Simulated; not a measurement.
Consider the ligand exchange at the Si–C bond: `CC[SiH2]I` + NH₃ → `N[SiH2]I` + `CC`.

Computed with an electronic-structure code on PBE0-D4/def2-TZVP structures; ΔE is electronic, products minus reactants. CBS: MP2 limit from def2 TZ/QZ plus the TZ coupled-cluster correction, frozen cores. This one scheme is used for every species. Elements past krypton have def2 core potentials. For I outer-core shells are correlated without core-valence functions, which leaves a few kJ/mol of doubt a bond. Each species was taken in one conformer, which may not be the lowest.

`CC[SiH2]I`:

```xyz
11

C    -1.142   -0.601    0.751
C    -0.528    0.332   -0.292
Si    1.334    0.198   -0.349
I     2.243    1.722   -2.037
H    -0.906   -1.647    0.543
H    -0.778   -0.375    1.756
H    -2.231   -0.509    0.769
H    -0.788    1.375   -0.085
H    -0.916    0.111   -1.291
H     1.944    0.569    0.953
H     1.767   -1.174   -0.717
```

NH₃:

```xyz
4

N    -0.245   -0.130   -0.050
H     0.513   -0.540   -0.582
H    -0.282    0.852   -0.295
H     0.014   -0.183    0.927
```

`N[SiH2]I`:

Cartesian coordinates in Å:
```
N 0.438 -0.993 -0.342
Si -0.336 0.509 -0.122
I -0.075 1.521 2.114
H 1.444 -1.031 -0.395
H 0.073 -1.813 0.118
H -1.791 0.323 -0.306
H 0.247 1.484 -1.068
```

`CC`:

```xyz
8

C     0.240   -0.709    0.127
C    -0.240    0.709   -0.127
H    -0.151   -1.403   -0.621
H     1.331   -0.772    0.095
H    -0.080   -1.069    1.108
H     0.151    1.403    0.621
H    -1.331    0.772   -0.095
H     0.081    1.069   -1.107
```

```
    species  CCSD(T)/CBS(def2) energy (Eh)
`CC[SiH2]I`                     -666.88531
        NH₃                      -56.50880
 `N[SiH2]I`                     -643.69654
       `CC`                      -79.71954
```

**Question.** Work out ΔE.

**Answer.** ΔE = (-643.69654) + (-79.71954) − (-666.88531) − (-56.50880) = -0.02197 Eh = -0.60 eV.

Largest T1 diagnostic among the species: 0.009.

In def2-TZVPP, CCSD(T) changes the Hartree–Fock value by +0.18 eV (the triples alone add +0.02 eV) and MP2 changes it by +0.17 eV. The D4 term adds +0.05 eV with B3LYP and +0.03 eV with PBE0; it sums over pairs of atoms, weighted by their polarisabilities, and B3LYP, whose exchange is more repulsive, gets the larger term.

B3LYP here is the variant with VWN-RPA as its local correlation; programs differ in this.

Wall times of runs on species here (4 to 11 atoms): PBE0-D4/def2-TZVPP single point (4 runs), 0.46 to 3.8 s each on 2 to 4 threads; PBE0-D4/def2-TZVP relaxation (4 runs), 2.4 to 30 s each on 2 to 4 threads; PBE0-D4/def2-TZVP vibrational analysis (3 runs), 7.5 to 89 s each on 2 threads; CCSD(T)/def2-TZVPP single point (4 runs), 1.6 s to 4.4 min each on 2 to 4 threads. They ran on AMD EPYC 7R13 or Arm Neoverse V1 (where recorded). Some hosts were shared with other jobs. The program was a development build.
